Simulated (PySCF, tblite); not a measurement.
Isomers of C4H8FNSi2, one GFN2-xTB conformer each. Single-point energies are computed at PBE0/pcSseg-1 (PySCF, gas phase, no added dispersion term), electronic only.

Question: Rank them by PBE0/pcSseg-1 energy, lowest first (kJ/mol).
A. `[N:1]#[C:2][Si@@H:3]1[CH2:4][CH2:5][CH2:6][Si@@H:7]1[F:8]` with C2–Si3–C4–C5 -145°, Si3–C4–C5–C6 51°, C4–C5–C6–Si7 -52°, C5–C6–Si7–F8 146°
B. `[N:1]#[C:2][C@@H:3]1[CH2:4][SiH2:5][SiH2:6][C@H:7]1[F:8]` with C2–C3–C4–Si5 -71°, C3–C4–Si5–Si6 -26°, C4–Si5–Si6–C7 0°, Si5–Si6–C7–F8 -92°
C. `[N:1]#[C:2][C@@H:3]1[SiH2:4][SiH2:5][CH2:6][C@@H:7]1[F:8]` with C2–C3–Si4–Si5 -154°, C3–Si4–Si5–C6 3°, Si4–Si5–C6–C7 25°, Si5–C6–C7–F8 64°
D. `[H]/[N:1]=[CH:2]\[C@H:3]([SiH3:4])[C:5]#[C:6][SiH2:7][F:8]` with N1–C2–C3–Si4 100°
E. `[N:1]#[C:2][C@@H:3]1[SiH2:4][SiH2:5][CH2:6][C@H:7]1[F:8]` with C2–C3–Si4–Si5 -94°, C3–Si4–Si5–C6 1°, Si4–Si5–C6–C7 -28°, Si5–C6–C7–F8 -64°
F. `[CH3:1][C@@H:2]1[SiH2:3][C@@H:4]([F:5])[Si@@H:6]1[C:7]#[N:8]` with C1–C2–Si3–C4 -130°, C2–Si3–C4–F5 -109°, Si3–C4–Si6–C7 104°, C1–C2–Si6–C4 130°
G. `[CH3:1][C@@H:2]1[SiH2:3][C@@H:4]([F:5])[Si@H:6]1[C:7]#[N:8]` with C1–C2–Si3–C4 -111°, C2–Si3–C4–F5 -130°, Si3–C4–Si6–C7 -103°, C1–C2–Si6–C4 111°
H. `[CH:1]#[C:2][Si@@H:3]1[CH2:4][C@H:5]([F:6])[SiH2:7][NH:8]1` with C2–Si3–C4–C5 -89°, Si3–C4–C5–F6 85°, C4–C5–Si7–N8 23°, C5–Si7–N8–Si3 -3°

Answer: A (0.0), H (192.5), E (193.9), C (196.4), B (233.1), D (239.9), F (250.2), G (254.3).

As drawn, the lowest has an Si–F bond and an Si–Si bond, which the highest lacks; the highest has a four-membered ring, which the lowest lacks. Neighbours about 10 kJ/mol apart or less (C#C[Si@@H]1C[C@H](F)[SiH2]N1 and N#C[C@@H]1[SiH2][SiH2]C[C@H]1F; N#C[C@@H]1[SiH2][SiH2]C[C@H]1F and N#C[C@@H]1[SiH2][SiH2]C[C@@H]1F; N#C[C@@H]1C[SiH2][SiH2][C@H]1F and [H]/N=C\[C@H]([SiH3])C#C[SiH2]F; [H]/N=C\[C@H]([SiH3])C#C[SiH2]F and C[C@@H]1[SiH2][C@@H](F)[Si@@H]1C#N; others) can change places with a better method, another conformer or zero-point energy. N#C[C@@H]1[SiH2][SiH2]C[C@H]1F and N#C[C@@H]1[SiH2][SiH2]C[C@@H]1F are stereoisomers, 2.5 kJ/mol apart in the conformers taken. C[C@@H]1[SiH2][C@@H](F)[Si@@H]1C#N and C[C@@H]1[SiH2][C@@H](F)[Si@H]1C#N are stereoisomers, 4.1 kJ/mol apart in the conformers taken. GFN2-xTB itself gives, in the same order: 0.0, 91.5, 107.1, 113.6, 135.6, 55.0, 246.4, 250.7. Both levels put the same isomer lowest; measured from each level's own lowest isomer, the values differ by up to 184.9 kJ/mol ([H]/N=C\[C@H]([SiH3])C#C[SiH2]F: 55.0 against 239.9).

Q: Which frontier levels, dipoles and rotational constants go with these structures?

A: 
```csv
SMILES,"HOMO (eV, PBE0/pcSseg-1)",LUMO (eV),dipole (D),"A, B, C (MHz)"
N#C[Si@@H]1CCC[Si@@H]1F,-8.20,-1.40,5.21,"1778, 1167, 817.8"
C#C[Si@@H]1C[C@H](F)[SiH2]N1,-7.49,-0.23,1.45,"2083, 1105, 957.2"
N#C[C@@H]1[SiH2][SiH2]C[C@H]1F,-8.37,-0.55,2.54,"1773, 1258, 1104"
N#C[C@@H]1[SiH2][SiH2]C[C@@H]1F,-8.33,-0.58,5.07,"2400, 1133, 906.3"
N#C[C@@H]1C[SiH2][SiH2][C@H]1F,-8.27,-0.61,2.30,"1578, 1372, 1112"
[H]/N=C\[C@H]([SiH3])C#C[SiH2]F,-7.60,-0.88,3.14,"2259, 607.8, 541.1"
C[C@@H]1[SiH2][C@@H](F)[Si@@H]1C#N,-8.05,-1.19,3.19,"1728, 1191, 852.2"
C[C@@H]1[SiH2][C@@H](F)[Si@H]1C#N,-8.06,-1.21,5.20,"1686, 1205, 848.5"
```

Q: What happens when harmonic zero-point energies from GFN2-xTB frequencies are added?

A: 
```
                            SMILES  ZPE (kJ/mol)  electronic (kJ/mol)  with ZPE (kJ/mol)
           N#C[Si@@H]1CCC[Si@@H]1F         291.8                  0.0                0.0
      C#C[Si@@H]1C[C@H](F)[SiH2]N1         278.7                192.5              179.4
    N#C[C@@H]1[SiH2][SiH2]C[C@H]1F         276.6                193.9              178.6
   N#C[C@@H]1[SiH2][SiH2]C[C@@H]1F         276.5                196.4              181.1
    N#C[C@@H]1C[SiH2][SiH2][C@H]1F         276.3                233.1              217.6
   [H]/N=C\[C@H]([SiH3])C#C[SiH2]F         263.5                239.9              211.6
C[C@@H]1[SiH2][C@@H](F)[Si@@H]1C#N         278.3                250.2              236.7
 C[C@@H]1[SiH2][C@@H](F)[Si@H]1C#N         278.5                254.3              241.0
```

The zero-point energies span 28.3 kJ/mol. The lowest isomer stays, but the order above it changes.

Wall time of the runs with 16 atoms in the input: PBE0/pcSseg-1 NMR shielding in PySCF (8 runs), 41 to 61 s each. They ran on one thread of various Arm Neoverse and Intel Xeon processors. Each time covers all that its run computed. The hosts were shared with other jobs, which can slow a run.
